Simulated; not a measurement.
Reactions of C₅H₅Cl₂F₃O₃Ti, SMILES `CC1=CC(C(F)(F)F)=[O+][Ti-]([OH])([Cl])([Cl])[O]1`.

Calculated with an electronic-structure code (gas phase, PBE0-D4/def2-TZVP geometries, no zero-point term in ΔE). CCSD(T)/CBS adds triple-zeta CCSD(T) − MP2 to the extrapolated MP2 energy (def2 sets, frozen cores). This one scheme is used for every species. DFT in def2-TZVPP. def2 core potentials past Kr. For In, Ti outer-core shells are correlated without core-valence functions, which leaves a few kJ/mol of doubt a bond. Scalar relativity is left out up to krypton. Each species was taken in one conformer, which may not be the lowest.

```csv
reaction,CCSD(T)/CBS(def2) (kJ/mol)
`CC1=CC(C(F)(F)F)=[O+][Ti-]([OH])([Cl])([Cl])[O]1` + `[OH][Ti]([OH])([OH])[OH]` → `CC1=CC(C(F)(F)F)=[O+][Ti-]([OH])([OH])([OH])[O]1` + `[OH][Ti]([OH])([Cl])[Cl]`,-17
`CC1=CC(C(F)(F)F)=[O+][Ti-]([OH])([Cl])([Cl])[O]1` + H₂O → `CC1=CC(C(F)(F)F)=[O+][Ti-]([OH])([OH])([Cl])[O]1` + HCl,?
`CC1=CC(C(F)(F)F)=[O+][Ti-]([OH])([Cl])([Cl])[O]1` + `[CH3][In]([CH3])[OH]` → `CC1=CC(C(F)(F)F)=[O+][In-]([CH3])([CH3])[O]1` + `[OH][Ti]([OH])([Cl])[Cl]`,-77
`CC1=CC(C(F)(F)F)=[O+][Ti-]([OH])([Cl])([Cl])[O]1` + trimethylindium → `[CH3][Ti]([OH])([Cl])[Cl]` + `CC1=CC(C(F)(F)F)=[O+][In-]([CH3])([CH3])[O]1`,-8
```

Problem. Fill in the missing values. (Best estimate.)

Solution. The calculation gave: `CC1=CC(C(F)(F)F)=[O+][Ti-]([OH])([Cl])([Cl])[O]1` + H₂O → `CC1=CC(C(F)(F)F)=[O+][Ti-]([OH])([OH])([Cl])[O]1` + HCl: +21.5 kJ/mol.

Largest T1 diagnostic: 0.024, for `[OH][Ti]([OH])([Cl])[Cl]`.

Wall times of runs on species here (2 to 23 atoms): PBE0-D4/def2-TZVPP single point (11 runs), 0.2 to 4.5 s each on 2 to 11 threads, plus one NVIDIA H100 GPU for 4 of the runs; PBE0-D4/def2-TZVP vibrational analysis (7 runs), 0.8 s to 6 min each on 2 to 4 threads. They ran on various AMD EPYC, Arm Neoverse and Intel Xeon processors (where recorded). Some hosts were shared, and the program was a development build.
